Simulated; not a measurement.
The numbers below are computed, except where a source is named.
Species: Np72+. Configuration: [Ar] 3d3. Level of theory: scalar-relativistic Kohn-Sham, PBE, spin-polarised, spherical densities, finite nucleus; open shells are filled with parallel spins first (spin-orbit coupling, left out, can overturn this in heavy ions); Fermi nuclear charge, rms radius 5.7436 fm (a radial shooting solver on a logarithmic mesh with Libxc functionals).

Normalised radial functions P(r) = r R(r), r in bohr:

```
   r/bohr * 3s down (the largest magnitude, 3.06, reaches the edge; | marks zero)
 0.001142                             |     *
 0.001267                             |     *
 0.001417                             |      *
 0.001572                             |      *
 0.001759                             |      *
 0.001952                             |       *
 0.002165                             |       *
 0.002422                             |        *
 0.002688                             |        *
 0.003006                             |         *
 0.003336                             |         *
 0.003701                             |         *
  0.00414                             |         *
 0.004593                             |         *
 0.005138                             |         *
 0.005701                             |         *
 0.006326                             |         *
 0.007075                             |         *
 0.007851                             |        *
 0.008781                             |       *
 0.009744                             |      *
   0.0109                             |     *
  0.01209                             |   *
  0.01342                             |  *
  0.01501                             *
  0.01665                           * |
  0.01863                         *   |
  0.02067                      *      |
  0.02293                    *        |
  0.02565                 *           |
  0.02846               *             |
  0.03184              *              |
  0.03533             *               |
  0.03951             *               |
  0.04384              *              |
  0.04865                *            |
  0.05441                    *        |
  0.06038                        *    |
  0.06753                             |*
  0.07494                             |      *
  0.08315                             |           *
    0.093                             |                 *
   0.1032                             |                      *
   0.1154                             |                         *
   0.1281                             |                          *
   0.1421                             |                          *
    0.159                             |                       *
   0.1764                             |                    *
   0.1973                             |                *
   0.2189                             |           *
   0.2448                             |       *
   0.2717                             |    *
   0.3015                             |  *
   0.3372                             | *
   0.3741                             |*
   0.4185                             *
   0.4643                             *
```

3s down: eigenvalue -10741.5 eV, 2 radial nodes at r = 0.0154, 0.0664 bohr, <r> = 0.139 bohr, 90 % of the charge inside 0.203 bohr.

Cost: the run behind this took 0.11 s of wall time on one thread (processor not recorded).
